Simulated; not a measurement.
Task: The neptunium ion Np3+ is in [Rn] 5f(5/2: 4, 7/2: 0). All-electron calculation, Dirac Kohn-Sham, PBE, spin-unpolarised, spherical densities, finite nucleus; Fermi nuclear charge, rms radius of each element as measured or else 0.836 A^(1/3) + 0.57 fm. Program: a radial shooting solver on a logarithmic mesh with Libxc functionals. Sub-shells are occupied by j as written (lower j first in brackets). One electron is removed from 5f5/2, 6s1/2, 6p3/2, 6p1/2 in turn, with full relaxation. Which removal costs least, and what does each cost?

Result: 5f5/2 34.312 eV; 6p3/2 49.801 eV; 6p1/2 60.189 eV; 6s1/2 79.084 eV. The 5f5/2 electron leaves first.

Run times: 5 timed runs behind this took 0.17 to 0.18 s of wall time each (median 0.17 s), on one thread (processor not recorded).
